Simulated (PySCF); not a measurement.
Work out the structure from these simulated measurements.

Formula: C4HF3O.

- Dipole: 1.99 D [CAM-B3LYP/def2-SVPD]
- UV, first state: lowest singlet excitation: 3.79 eV (327 nm, f = 0.000) [TDDFT CAM-B3LYP/def2-SVPD]
- Couplings: largest of the computed one-bond spin–spin couplings (means over like bonds): 19F–13C -329.2 (×3), 13C–13C +212.0, 13C–1H +205.7, 13C–13C +139.7, 13C–13C +92.3, 17O–13C +30.2 Hz [B3LYP/pcJ-1]
- 13C NMR: chemical shifts (computed TMS as zero) by class: 178.4 (1 C), 119.4 (1 C), 83.8 (1 C), 83.2 (1 C) ppm [GIAO PBE0/pcSseg-1]
- UV, strongest line: among the 10 lowest singlet transitions: S6 at 8.38 eV (148 nm, f = 0.441) [TDDFT CAM-B3LYP/def2-SVPD]
- Valence photoelectron: vertical ionisation energy: 11.24 eV [ΔSCF CAM-B3LYP/def2-SVPD]
- Rotational structure: rotational constants A, B, C: 5.205, 0.876, 0.862 GHz [PBE0-D3(BJ)/def2-SVP]
- Triplet: lowest triplet excitation (Tamm–Dancoff): 3.18 eV [TDA CAM-B3LYP/def2-SVPD]
- 1H NMR: chemical shifts (computed TMS as zero) by class: 9.35 (1 H) ppm [GIAO PBE0/pcSseg-1]

Electronic properties: PySCF, gas phase, density fitting. Levels stand in brackets. Geometry: PBE0-D3(BJ)/def2-SVP; no solvent, vibrations or thermal averaging. NMR classes are plain means over equivalent atoms (diastereotopic ones count apart unless rotation or inversion swaps them), as if these changed places fast.

Question: Propose a structure and show how it fits.

Answer: Numbering: `[O:1]=[CH:2][C:3]#[C:4][C:5]([F:6])([F:7])[F:8]`. Its formula, C4HF3O, gives 3 degrees of unsaturation: 0 rings and 3 π bonds in the structure found. 4 carbons fall into 4 classes; from least to most shielded: aldehyde carbon [C2] (178.4 ppm), CF3 carbon [C5] (119.4 ppm), alkyne carbon [C3] (83.8 ppm), alkyne carbon [C4] (83.2 ppm). The one hydrogen (9.35 ppm): formyl hydrogen. The couplings run between: -329.2 Hz, fluorine of a CF3 group [F6] and CF3 carbon [C5] (with 2 like pairs); +212.0 Hz, alkyne carbon [C3] and alkyne carbon [C4]; +205.7 Hz, aldehyde carbon [C2] and its hydrogen; +139.7 Hz, alkyne carbon [C4] and CF3 carbon [C5]; +92.3 Hz, aldehyde carbon [C2] and alkyne carbon [C3]; +30.2 Hz, aldehyde oxygen [O1] and aldehyde carbon [C2]. S1 is mainly HOMO→LUMO (weight 0.95); the largest Löwdin shares of the orbital it empties are 0.68 on the aldehyde oxygen, 0.16 on the aldehyde carbon, 0.08 on the formyl hydrogen and 0.07 on an alkyne carbon, of the orbital it fills 0.27 on the aldehyde carbon, 0.27 on the aldehyde oxygen, 0.18 on an alkyne carbon and 0.16 on an alkyne carbon. The optimised geometry has point group Cs and is an asymmetric top. Structure: `FC(F)(C#CC=O)F`. The assignments are read from this structure; whether some other isomer fits the data as well wasn't checked.

Wall times with 9 atoms in the input: PBE0/pcSseg-1 NMR shielding, 22 s; PBE0-D3(BJ)/def2-SVP geometry optimisation, 71 s; B3LYP/pcJ-1 indirect spin-spin coupling, 1.7 min; TDDFT CAM-B3LYP/def2-SVPD, 4.2 min. They ran on one thread of Arm Neoverse N1. Each time covers all that its run computed. The hosts were shared with other jobs, which can slow a run.
